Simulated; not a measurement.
Reactions of C₂H₇InOS (`C[O][In]([CH3])[SH]`).

Isolated molecules relaxed with PBE0-D4/def2-TZVP; ΔE leaves out vibrations. CCSD(T)/CBS is the MP2 limit (def2-TZVPP, def2-QZVPP) plus CCSD(T) − MP2 in def2-TZVPP, frozen cores. This one scheme is used for every species. Functionals use def2-TZVPP. B3LYP here is the variant with VWN-RPA as its local correlation; programs differ in this. def2 core potentials past Kr. For Br, Ga, In, Sn outer-core shells are correlated without core-valence functions, which leaves a few kJ/mol of doubt a bond. Scalar relativity is left out up to krypton. Each species was taken in one conformer, which may not be the lowest. Close contacts that the SMILES don't draw, and that count in the energies: In···S 2.82 Å in `CS[CH](O)[InH2]`.

| reaction | B3LYP-D4 (eV) | PBE0-D4 (eV) | CCSD(T)/CBS(def2) (eV) |
| --- | --- | --- | --- |
| `C[O][In]([CH3])[SH]` + `[CH3][Sn][Br]` → `[CH3][In]([SH])[Br]` + `C[O][Sn][CH3]` | -0.32 | -0.31 | -0.30 |
| `C[O][In]([CH3])[SH]` + HCl → `[CH3][In]([SH])[Cl]` + CH₃OH | -1.04 | -1.10 | -1.00 |
| `C[O][In]([CH3])[SH]` + NH₃ → `C[O][In]([NH2])[SH]` + CH₄ | -0.24 | -0.19 | -0.24 |
| `C[O][In]([CH3])[SH]` + H₂ → `C[O][InH][CH3]` + H₂S | 0.76 | 0.77 | 0.82 |
| `C[O][In]([CH3])[SH]` + H–F → `C[O][In]([F])[SH]` + CH₄ | -0.81 | -0.69 | -0.70 |
| `C[O][In]([CH3])[SH]` + `C[SiH2]F` → `C[O][In]([F])[SH]` + `C[SiH2]C` | 0.73 | 0.71 | 0.78 |
| `C[O][In]([CH3])[SH]` + `[F][Ga]([F])[SH]` → `C[O][In]([SH])[SH]` + `[CH3][Ga]([F])[F]` | -0.26 | -0.24 | -0.27 |
| `C[O][In]([CH3])[SH]` + `FB1CO1` → `[CH3][InH][SH]` + `COC1OB1F` | 0.62 | 0.56 | 0.74 |
| `C[O][In]([CH3])[SH]` + NH₃ → `C[O][In]([CH3])[NH2]` + H₂S | 0.90 | 0.95 | 0.86 |
| `C[O][In]([CH3])[SH]` → `CS[CH](O)[InH2]` | 2.32 | 2.20 | 2.37 |

Largest T1 diagnostic: 0.017, for `C[O][Sn][CH3]`.

Wall times of runs on species here (2 to 13 atoms): PBE0-D4/def2-TZVPP single point (25 runs), 0.05 to 8.6 s each on 2 to 4 threads, plus one NVIDIA H100 GPU for 3 of the runs; PBE0-D4/def2-TZVP vibrational analysis (23 runs), 0.15 s to 6.7 min each on 2 to 4 threads, plus one NVIDIA H100 GPU for 3 of the runs. They ran on various AMD EPYC, Arm Neoverse and Intel Xeon processors (where recorded). Some hosts and some GPUs were shared, and the program was a development build.
